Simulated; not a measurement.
Species: the manganese ion Mn+. Configuration: [Ar] 3d5 4s1.

All-electron calculation, non-relativistic Kohn-Sham, r2SCAN, spin-polarised, spherical densities, point nucleus; open shells are filled with parallel spins first; meta-GGA in the generalised Kohn-Sham scheme. Program: a radial shooting solver on a logarithmic mesh with Libxc functionals.

Energy parts (eV):
| part | energy |
|---|---|
| total | -31312.773 |
| kinetic | 31288.500 |
| electron-nucleus | -74223.202 |
| Hartree | 13034.589 |
| exchange-correlation | -1412.660 |

Orbitals (lengths in bohr, moments of r in powers of bohr; r(max) is where P^2 peaks; r(90%) holds 90 % of the orbital's charge):
| orbital | occ. | eigenvalue (eV) | r(90%) | r(max) | <r^4> |
|---|---|---|---|---|---|
| 1s up | 1 | -6403.753 | 0.110 | 0.04054 | 0.00006620 |
| 1s down | 1 | -6403.749 | 0.110 | 0.04054 | 0.00006620 |
| 2s up | 1 | -749.4108 | 0.437 | 0.2350 | 0.01546 |
| 2s down | 1 | -746.5789 | 0.436 | 0.2348 | 0.01526 |
| 2p up | 3 | -641.7396 | 0.407 | 0.1897 | 0.01175 |
| 2p down | 3 | -639.6003 | 0.405 | 0.1894 | 0.01155 |
| 3s up | 1 | -97.3633 | 1.29 | 0.7424 | 1.176 |
| 3s down | 1 | -90.5697 | 1.29 | 0.7444 | 1.206 |
| 3p up | 3 | -66.2084 | 1.40 | 0.7551 | 1.649 |
| 3p down | 3 | -59.3990 | 1.41 | 0.7583 | 1.694 |
| 3d up | 5 | -16.9912 | 2.00 | 0.7601 | 7.941 |
| 4s up | 1 | -12.7246 | 4.08 | 2.365 | 116.8 |
| 3d down | 0 | -10.1327 | 2.17 | 0.7725 | 13.04 |

The highest occupied level is 4s up at -12.725 eV. Spin moment in Bohr magnetons: 6. Virial ratio -V/T = 2.00078.

Timing: the run behind this needed 0.12 s on one thread (processor not recorded).
